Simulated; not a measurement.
Reactions of CH7AlO2Si (`[CH3][Al]([OH])[SiH2]O`).

Calculated with an electronic-structure code (gas phase, PBE0-D4/def2-TZVP geometries, no zero-point term in ΔE). CCSD(T)/CBS is the MP2 limit (def2-TZVPP, def2-QZVPP) plus CCSD(T) − MP2 in def2-TZVPP, frozen cores. This one scheme is used for every species. Functionals use def2-TZVPP. B3LYP here is the variant with VWN-RPA as its local correlation; programs differ in this. For As, Se outer-core shells are correlated without core-valence functions, which leaves a few kJ/mol of doubt a bond. Scalar relativity is left out up to krypton. One conformer a species, not always the lowest.

| reaction | B3LYP-D4 (kJ/mol) | ωB97M-V (kJ/mol) |
| --- | --- | --- |
| `[CH3][Al]([OH])[SiH2]O` + `BC(=C)S` → `BC(=C)SC` + `[OH][AlH][SiH2]O` | 54 | 56 |
| `[CH3][Al]([OH])[SiH2]O` + `FB(F)[SiH3]` → `C[SiH2]B(F)F` + `[OH][AlH][SiH2]O` | 7 | 6 |
| `[CH3][Al]([OH])[SiH2]O` + `C[SeH]` → `C[Se][SiH2]O` + `[CH3][AlH][OH]` | -75 | -82 |
| `[CH3][Al]([OH])[SiH2]O` + `N=C(N)S` → `N=C(S)N[SiH2]O` + `[CH3][AlH][OH]` | -70 | -77 |
| `[CH3][Al]([OH])[SiH2]O` + `[AsH3]` → `O[SiH2][AsH2]` + `[CH3][AlH][OH]` | -36 | -43 |
| `[CH3][Al]([OH])[SiH2]O` + `[OH][AlH2]` → `O[SiH2][O][AlH2]` + `[CH3][AlH][OH]` | -145 | -151 |
| `[CH3][Al]([OH])[SiH2]O` + `O[SiH2][SiH3]` → `O[SiH2]O[SiH2][SiH3]` + `[CH3][AlH][OH]` | -145 | -149 |
| `[CH3][Al]([OH])[SiH2]O` + `O=C/C=C\O` → `[CH3][Al-]1([OH])[O]C=CC=[O+]1` + `O[SiH3]` | -268 | -272 |

(1) Give the CCSD(T)/CBS values in the same order. (Best estimate.)

Largest T1 diagnostic: 0.018, for `O=C/C=C\O`.

## Answers

(1) The calculation gave: 55, 7, -79, -73, -39, -146, -145, -267 kJ/mol.

Wall-clock times of runs on species here (4 to 15 atoms): PBE0-D4/def2-TZVPP single point (20 runs), 0.35 to 13 s each on 2 to 4 threads, plus one NVIDIA H100 GPU for 2 of the runs; CCSD(T)/def2-QZVPP single point (2 runs), 30 s to 2.5 min each on 2 threads. They ran on various AMD EPYC, Arm Neoverse and Intel Xeon processors (where recorded). Some hosts and some GPUs were shared, and the program was a development build.
